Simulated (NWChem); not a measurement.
```csv
,SMILES,formula,geometry optimised at
A,N[Si@H]1C=CO1,C2H5NOSi,B3LYP/6-31G* (spherical d)
B,O1C=COC1=C,C4H4O2,B3LYP/6-31G* (spherical d)
C,O=C1CC(=O)C1,C4H4O2,B3LYP/6-31G* (spherical d)
D,C1(OCO1)=C=C,C4H4O2,B3LYP/6-31G* (spherical d)
```

**Question.** Rank by dipole moment, lowest first, as NWChem gives it at CAM-B3LYP/def2-TZVP. Flexible species stand in one conformer each, which need not be the lowest.

**Answer.** C (0.00 D), D (0.81 D), A (1.55 D), B (2.24 D)
